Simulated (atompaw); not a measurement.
Pseudopotential generation for Np (Z = 93): PAW (atompaw), LDA (PW92), scalar-relativistic.

Np (Z = 93), PAW, made with atompaw 4.2.0.5 (LDA (PW92), scalar-relativistic). Core [Rn], reference 5f5 6d0 7s2 7p0. Waves: 7s (bound): rc 3.00 bohr; 7s channel at 1.9 Ry: rc 3.00 bohr; 7p (bound, empty): rc 3.00 bohr; 7p channel at 0.65 Ry: rc 3.00 bohr; 6d (bound, empty): rc 1.15 bohr; 6d channel at 0.6 Ry: rc 1.15 bohr; 5f (bound): rc 3.00 bohr; 5f channel at 3.2 Ry: rc 3.00 bohr. Local part: vpsmatchnc scheme with l = 4 at 0.5 Ry, radius 2.45 bohr. Core correction: smooth core density matched at 2.40 bohr. Augmentation charge: sinc compensation charge, radius 2.60 bohr; PAW radius 3.00 bohr; waves and projectors: custom rrkj vanderbiltortho.

Problem. Does this generation succeed?

Solution. No. atompaw 4.2.0.5 stopped with "atompaw: The overlap operator has at least one negative eigenvalue!": the overlap operator built from these waves and projectors is not positive definite.

The atompaw run behind this lasted 51 s of wall time on one thread (processor not recorded).
